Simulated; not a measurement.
Reactions of `FC(Cl)=C=C[SiH3]`.

Calculated with an electronic-structure code (gas phase, PBE0-D4/def2-TZVP geometries, no zero-point term in ΔE). CCSD(T)/CBS is the MP2 limit (def2-TZVPP, def2-QZVPP) plus CCSD(T) − MP2 in def2-TZVPP, frozen cores. This one scheme is used for every species. Functionals use def2-TZVPP. def2 core potentials past Kr. For I, Se outer-core shells are correlated without core-valence functions, which leaves a few kJ/mol of doubt a bond. Scalar relativity is left out up to krypton. One conformer a species, not always the lowest.

```
                                                              reaction  PBE0-D4 (kcal/mol)  ωB97M-V (kcal/mol)  ωB97X-V (kcal/mol)
      `FC(Cl)=C=C[SiH3]` + `C#C[SeH]` → `C#C[Se][SiH3]` + `C=C=C(F)Cl`               -14.0               -13.4               -13.2
                   `FC(Cl)=C=C[SiH3]` + H₂S → `[SiH3]S` + `C=C=C(F)Cl`               -11.8               -11.4               -11.5
               `FC(Cl)=C=C[SiH3]` + `OCS` → `[SiH3]OCS` + `C=C=C(F)Cl`               -17.5               -19.4               -19.4
`FC(Cl)=C=C[SiH3]` + `[AlH2][SeH]` → `[AlH2][Se][SiH3]` + `C=C=C(F)Cl`               -14.2               -13.6               -13.4
       `FC(Cl)=C=C[SiH3]` + `C=NC=O` → `O=C/N=C\[SiH3]` + `C=C=C(F)Cl`                 4.4                 4.1                 4.3
           `FC(Cl)=C=C[SiH3]` + `ClCI` → `[SiH3]C(Cl)I` + `C=C=C(F)Cl`                 3.0                 2.4                 2.9
```

Give the CCSD(T)/CBS values in the same order. (Estimate.)

Computed: -13.9, -11.3, -19.3, -14.0, 4.3, 1.9 kcal/mol.

Largest T1 diagnostic: 0.017, for `O=C/N=C\[SiH3]`.

Wall times of runs on species here (3 to 10 atoms): PBE0-D4/def2-TZVPP single point (14 runs), 0.25 to 4.4 s each; wB97M-V/def2-TZVPP single point (14 runs), 0.7 to 18 s each; MP2/def2-QZVPP single point (13 runs), 4.9 to 26 s each; PBE0-D4/def2-TZVP vibrational analysis (13 runs), 2.9 s to 3.9 min each. They ran on 2 to 4 threads of various AMD EPYC, Arm Neoverse and Intel Xeon processors (where recorded). Some hosts were shared, and the program was a development build.
